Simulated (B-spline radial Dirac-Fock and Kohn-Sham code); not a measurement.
## Magnetic form factor of the 5f shell of Bk

System: neutral berkelium in the configuration [Rn] 5f10 7s1 (not the ground configuration).

The run's input, task.json:

```json
{"items": [{
  "Z": 97,
  "q": 0,
  "cfg": [[1, 0, 2], [2, 0, 2], [2, 1, 6], [3, 0, 2], [3, 1, 6], [3, 2, 10], [4, 0, 2], [4, 1, 6], [4, 2, 10], [4, 3, 14], [5, 0, 2], [5, 1, 6], [5, 2, 10], [5, 3, 10], [6, 0, 2], [6, 1, 6], [7, 0, 1]],
  "A": 247,
  "rrms": 5.8153,
  "do": ["scatter"],
  "s": [0.0, 0.08, 0.1, 0.12, 0.14, 0.18, 0.22, 0.27, 0.33, 0.4, 0.49, 0.61, 0.74, 0.91, 1.12, 1.38, 1.69, 2.08, 2.55, 3.13, 3.85, 4.72, 5.8],
  "pz": [0, 0.1, 0.2, 0.3, 0.4, 0.5, 0.6, 0.8, 1.0, 1.2, 1.4, 1.6, 1.8, 2.0, 2.5, 3.0, 4.0, 5.0, 7.0, 10.0, 15.0, 20.0, 30.0, 40.0, 60.0, 100.0],
  "hv_scatter": [1000, 5000, 10000, 17479.3, 20000, 50000, 100000, 1000000]
}]}
```

Run with: `python xray_run.py task.json out`

Calculated with a radial atomic solver, using Dirac-Fock orbitals of the configuration average with a finite nucleus. ⟨j_K⟩ is the integral of the 5f radial density with the spherical Bessel function j_K(4πsr), s = sin θ/λ.

```tsv
s (Å⁻¹)	⟨j0⟩	⟨j2⟩	⟨j4⟩	⟨j6⟩
0	1.0000	0.0000	0.0000	0.0000
0.08	0.9036	0.0371	0.0011	0.0000
0.1	0.8562	0.0542	0.0023	0.0001
0.12	0.8035	0.0724	0.0042	0.0003
0.14	0.7475	0.0908	0.0067	0.0006
0.18	0.6312	0.1257	0.0137	0.0017
0.22	0.5171	0.1552	0.0227	0.0035
0.27	0.3867	0.1818	0.0358	0.0069
0.33	0.2557	0.1979	0.0523	0.0123
0.4	0.1407	0.1978	0.0702	0.0200
0.49	0.0468	0.1766	0.0877	0.0310
0.61	-0.0094	0.1308	0.0985	0.0447
0.74	-0.0199	0.0800	0.0953	0.0555
0.91	-0.0047	0.0311	0.0766	0.0610
1.12	0.0151	0.0022	0.0470	0.0559
1.38	0.0222	-0.0035	0.0183	0.0401
```

Radial moments of the shell: ⟨r²⟩ = 2.247, ⟨r⁴⟩ = 16.39, ⟨r⁶⟩ = 377.7 in powers of bohr.
